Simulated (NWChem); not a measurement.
# C3H7Cu; SMILES of its parts C=C.[CH3][Cu]

```xyz
11

Cu     0.3250     0.2437     0.0030
C      0.2705     2.1480     0.0008
H     -0.7724     2.5033    -0.0285
H      0.7631     2.6032    -0.8700
H      0.7156     2.6061     0.8952
C      1.0995    -1.5661     0.0069
C     -0.2809    -1.6332     0.0025
H      1.6705    -1.7014    -0.9102
H      1.6648    -1.7003     0.9277
H     -0.8350    -1.8233     0.9203
H     -0.8293    -1.8245    -0.9184
```
Atoms are numbered in this order, from 1.

Level: B3LYP/6-31G* (spherical d) (NWChem), optimised geometry, unscaled harmonic frequencies. B3LYP is NWChem's, with the RPA form of VWN correlation.

```csv
frequency (cm⁻¹),IR intensity (km/mol)
31,0.5
85,0.9
105,0.1
427,0.9
429,8.4
565,0.8
568,15.7
603,42.3
696,54.6
823,1.1
974,28.6
1004,0.0
1011,6.1
1242,0.0
1267,0.7
1312,14.7
1468,0.1
1480,1.0
1492,3.5
1603,2.0
3003,25.4
3054,29.9
3076,27.9
3138,4.2
3146,0.8
3209,0.0
3230,5.7
```

```json
{
  "zero_point_energy": "55.8 kcal/mol",
  "thermal correction to the enthalpy at 298.15 K (with zero-point energy)": "60.5 kcal/mol",
  "heat capacity Cv": "21.3 cal/(mol K)",
  "entropy at 298.15 K and 1 atm (symmetry number 1)": "81.8 cal/(mol K)",
  "dipole_moment": "3.03 D"
}
```

Rigid rotor and harmonic oscillator; modes under 100 cm⁻¹ make the entropy uncertain.
